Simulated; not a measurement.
Ideal-gas functions of CH₄N₂OSi (`N=C1O[SiH]1N`) at 800 K and 1 bar, from a frequency run at PBE0-D4/def2-TZVP.

Molar mass 88.14 g/mol, point group C1 (symmetry number 1), electronic degeneracy 1, moments of inertia 44.765, 187.855, 203.279 u Å². Harmonic wavenumbers (cm⁻¹, unscaled): 137, 221, 301, 362, 399, 437, 605, 687, 697, 764, 878, 910, 942, 1025, 1188, 1575, 1831, 2281, 3449, 3625, 3726.

Use S(trans) = R[1.5 ln M + 2.5 ln T − 1.1517]; rotational temperatures θ = 24.2544 K / I; S(rot) = R[ln(√π/σ · √(T³/θAθBθC)) + 1.5]; for each mode x = 1.438777 ν̃/T, S = R[x/(eˣ − 1) − ln(1 − e⁻ˣ)] and H = RT x/(eˣ − 1); 1 cm⁻¹ = 0.0119627 kJ/mol; R = 8.31446 J/(mol·K).

**Question.** By hand: the entropy, in J/(mol·K).

**Answer.** Translation 185.2. Rotation: θ = 0.5418, 0.1291, 0.1193 K, giving 120.5. Vibration, mode by mode: 19.98, 16.04, 13.52, 12.03, 11.25, 10.53, 8.01, 7.07, 6.96, 6.30, 5.33, 5.09, 4.86, 4.31, 3.42, 1.98, 1.37, 0.71, 0.12, 0.09, 0.08, in all 139.0. Electronic 0.0. Sum 444.7 J/(mol·K).

**Question.** By hand: H − E and G − E in kJ/mol, counted from the electronic energy.

**Answer.** Zero-point energy ½ × 26040 × 0.0119627 = 155.8; thermal vibration 58.2; translation, rotation and pV give 4 RT = 26.6. H − E = 240.6 kJ/mol, and G − E = 240.6 − 800 × 444.7/1000 = -115.2 kJ/mol.

Vibration gives 31 % of the entropy, 20.0 J/(mol·K) of it from the mode under 150 cm⁻¹: soft modes count most, and the harmonic formula is weakest for them. The sum counts one conformer and one mirror image; others add a mixing term.

Wall-clock times of runs on this molecule (9 atoms): PBE0-D4/def2-TZVP relaxation, 62 s; PBE0-D4/def2-TZVP vibrational analysis, 2.9 min. They ran on 2 threads of Arm Neoverse V1. The hosts were shared, and the program was a development build.
